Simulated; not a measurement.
Mc0.5+, 114.5 electrons, occupied as [Rn] 5f14 6d10 7s2 7p(up 2, down 0.5) (fractional occupations, a model configuration).

Calculated with a radial shooting solver on a logarithmic mesh with Libxc functionals: scalar-relativistic Kohn-Sham, LDA (Slater exchange, Perdew-Wang correlation), spin-polarised, spherical densities, finite nucleus; Fermi nuclear charge, rms radius 6.1 fm (estimated from 0.836 A^(1/3) + 0.57 fm).

Energy parts (eV):
total: -1371521.50
kinetic: 1860209.35
electron-nucleus: -3695466.11
Hartree: 482644.99
exchange-correlation: -18909.72

Orbitals (lengths in bohr, moments of r in powers of bohr; r(max) is where P^2 peaks):
\begin{tabular}{lrrr}
orbital & occ. & eigenvalue (eV) & r(max) \\ \hline
1s up & 1 & -206706.4 & 0.004883 \\
1s down & 1 & -206706.4 & 0.004883 \\
2s up & 1 & -42666.37 & 0.03249 \\
2s down & 1 & -42666.36 & 0.03249 \\
2p up & 3 & -31417.19 & 0.03071 \\
2p down & 3 & -31417.18 & 0.03071 \\
3s up & 1 & -11518.68 & 0.09464 \\
3s down & 1 & -11518.68 & 0.09464 \\
3p up & 3 & -8529.938 & 0.1042 \\
3p down & 3 & -8529.930 & 0.1042 \\
3d up & 5 & -6815.555 & 0.08664 \\
3d down & 5 & -6815.548 & 0.08664 \\
4s up & 1 & -3341.866 & 0.2101 \\
4s down & 1 & -3341.857 & 0.2101 \\
4p up & 3 & -2376.023 & 0.2378 \\
4p down & 3 & -2376.013 & 0.2378 \\
4d up & 5 & -1725.082 & 0.2408 \\
4d down & 5 & -1725.072 & 0.2408 \\
4f up & 7 & -1134.195 & 0.2022 \\
4f down & 7 & -1134.186 & 0.2022 \\
5s up & 1 & -897.8507 & 0.4169 \\
5s down & 1 & -897.8342 & 0.4169 \\
5p up & 3 & -573.0232 & 0.4818 \\
5p down & 3 & -573.0059 & 0.4818 \\
5d up & 5 & -333.1897 & 0.5291 \\
5d down & 5 & -333.1681 & 0.5291 \\
6s up & 1 & -180.5571 & 0.8166 \\
6s down & 1 & -180.5146 & 0.8166 \\
5f up & 7 & -115.6775 & 0.5771 \\
5f down & 7 & -115.6493 & 0.5771 \\
6p up & 3 & -89.7907 & 0.9934 \\
6p down & 3 & -89.7401 & 0.9934 \\
6d up & 5 & -25.5869 & 1.253 \\
6d down & 5 & -25.4004 & 1.252 \\
7s up & 1 & -22.4547 & 1.808 \\
7s down & 1 & -21.9475 & 1.800 \\
7p up & 2 & -7.8904 & 2.601 \\
7p down & 0.5 & -7.1463 & 2.587 \\
\end{tabular}

The highest occupied level is 7p down at -7.146 eV. The electron density at the nucleus is 5.357e+07 e/bohr^3 (large components only).

Time and hardware: the calculation behind this needed 0.48 s on one thread (processor not recorded).
